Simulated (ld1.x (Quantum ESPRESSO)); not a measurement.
# Scattering properties, RRKJ potential for holmium

Ho (Z = 67), norm-conserving RRKJ (Kleinman–Bylander form), made with ld1.x (Quantum ESPRESSO) 7.5 (PBE, scalar-relativistic). Core [Xe], reference 4f11 5d0 6s1 6p0 (charge +1). Waves: 6p (bound, empty): rc 3.50 bohr; 5d (bound, empty): rc 3.50 bohr; 4f (bound): rc 0.95 bohr; 6s (bound): rc 3.35 bohr. Local part: the s channel. Core correction: none.

The phase is arctan(r·u′/u) with u = r·R(r), unwrapped; energies in Ry, scanned from -3 to 5 Ry. A pole is an energy at which the radial function vanishes at the test radius. The pseudo phase is shifted by a multiple of π to meet the all-electron one at the reference energy, and phase errors are pseudo minus all-electron; the curves can meet again beyond the range given. Levels narrower than the energy grid can be missing from the lists of poles. n/a: not evaluated, since a narrow level or a reset projector energy made the automatic matching unsafe.

Q: For each channel, where are the poles, and over which energies does the pseudopotential scatter like the atom?

A:

| channel | radius (bohr) | reference energy (Ry) | poles, all-electron | poles, pseudo | unbroken range about the reference energy with phases within 0.05 rad | phase error 1 Ry above the reference energy (rad) |
| --- | --- | --- | --- | --- | --- | --- |
| s | 3.82 | -0.66 | 0.15, 4.30 | 0.12, 2.85 | below 0.9 | -0.014 |
| p | 3.82 | -0.40 | -2.37, 0.98 | 0.80, 4.30 | -2.3 to 1.1 | -0.030 |
| d | 3.82 | -0.50 | -0.24, 2.55 | -0.24, 3.37 | below 0.3 | +0.090 |
| f | 3.82 | -0.71 | 1.65, 4.99 | 2.46 | n/a | n/a |

Phases in the d channel:

```tsv
E (Ry)	all-electron	pseudo
-3.00	1.407	1.407
-2.76	1.398	1.398
-2.52	1.388	1.388
-2.28	1.376	1.377
-2.04	1.361	1.362
-1.80	1.342	1.343
-1.56	1.316	1.317
-1.32	1.277	1.279
-1.08	1.210	1.213
-0.84	1.047	1.052
-0.60	0.077	0.084
-0.36	-1.422	-1.419
-0.12	-1.662	-1.651
0.12	-1.785	-1.762
0.36	-1.917	-1.866
0.60	-2.151	-2.012
0.84	-2.786	-2.299
1.08	-3.861	-3.004
1.32	-4.314	-3.884
1.56	-4.487	-4.272
1.80	-4.577	-4.439
2.04	-4.634	-4.529
2.28	-4.675	-4.586
2.52	-4.708	-4.626
2.76	-4.737	-4.657
3.00	-4.765	-4.681
3.24	-4.795	-4.702
3.48	-4.829	-4.721
3.72	-4.873	-4.738
3.96	-4.939	-4.755
4.20	-5.056	-4.772
4.44	-5.338	-4.791
4.68	-6.280	-4.811
4.92	-7.238	-4.836
```

The run behind this took 3.9 s of wall time on one thread (processor not recorded).
